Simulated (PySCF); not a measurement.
## Computed structure and properties of [Lr(CO)]3+

System: [Lr(CO)]3+ (singlet); start: template (C∞v). Method: PySCF 2.14.0, RKS PBE0, Lr Stuttgart RSC 1997 with ECP60, C def2-SVP, O def2-SVP; non-relativistic Hamiltonian with scalar-relativistic core potentials where named; density fitting; no spin-orbit coupling.

Input of the relaxation:

```python
mol = gto.M(atom='''
Lr     0.00000     0.00000    -0.28837
C      0.00000     0.00000     2.04293
O      0.00000     0.00000     3.19293''',
    basis={'Lr': 'Stuttgart RSC 1997', 'C': 'def2-SVP', 'O': 'def2-SVP'},
    ecp={'Lr': 'Stuttgart RSC 1997'},
    charge=3, spin=0)
mf = dft.RKS(mol, xc='PBE0')
mf.grids.atom_grid = (50, 194)  # f atoms: unpruned, at least (60, 302)
mf = mf.density_fit()  # fitting sets: Lr AutoAux, C def2-universal-JKFIT, O def2-universal-JKFIT
mf.conv_tol = 1e-08; mf.max_cycle = 55
mf.kernel(dm0)  # dm0: converged density of the start geometry
# quasi-Newton relaxation in Cartesian coordinates to a largest gradient under 0.00045 Eh/bohr, steps kept in the point group
```

Run from Python with OMP_NUM_THREADS=2; the lines above give its settings. Where DIIS fails, smearing, a level shift and second-order steps follow.
It took 36 s on 2 threads of Arm Neoverse V1 (shared host), from the converged density of the start.

Course of the relaxation:

| step | energy above end (eV) | largest force component within the symmetry (eV/Å) |
| --- | --- | --- |
| 0 | 0.1980 | 6.412 |
| 1 | 0.0620 | 2.278 |
| 2 | 0.0282 | 1.164 |
| 3 | 0.0057 | 0.407 |
| 4 | 0.0001 | 0.039 |
| 5 | 0.0000 | 0.003 |

Relaxed geometry (C∞v):

```xyz
3

Lr    0.0000    0.0000   -0.3723
C     0.0000    0.0000    2.1048
O     0.0000    0.0000    3.2150
```

```
    contact      Å
Lr1–C2 (CO)  2.477
```

On the finer grid (75, 302):

| Property | Result |
| --- | --- |
| HOMO | -29.50 eV |
| LUMO | -21.99 eV |
| Dipole about the centre of mass | 1.19 D |
| Set of Mulliken populations of Lr1 outside the core potential | s 4.15, p 12.04, d 10.15, f 14.00 |
| D3(BJ) dispersion energy (not in the energies) | -0.049 eV |

```csv
atom,Mulliken (e),Löwdin (e),spin (e)
Lr1,2.65,2.34,0.00
C2,0.02,0.23,0.00
O3,0.33,0.44,0.00
```

On the grid (50, 194), as all that follows. Harmonic modes: a minimum; lowest 273 cm⁻¹ (negative: unstable), highest 2422 cm⁻¹, zero-point energy 0.201 eV.

Taking off one CO (charge 0, singlet; the rest: singlet) in vacuum, both parts rigid, costs 3.45 eV; the small basis without counterpoise inflates it. Parting with an electron moved from the ligand to the metal can be far cheaper, even downhill.

Rigid scan of CO along the line from its metal:

distance to C2 (Å), energy (eV) and a bar:
```
     2.18      0.483 ##############################
     2.28      0.188 ############
     2.38      0.042 ###
     2.48      0.000 
     2.58      0.032 ##
     2.68      0.115 #######
     2.88      0.368 #######################
```

One start shape was tried, so this needn't be the lowest isomer.

No other spin state of this charge was computed.
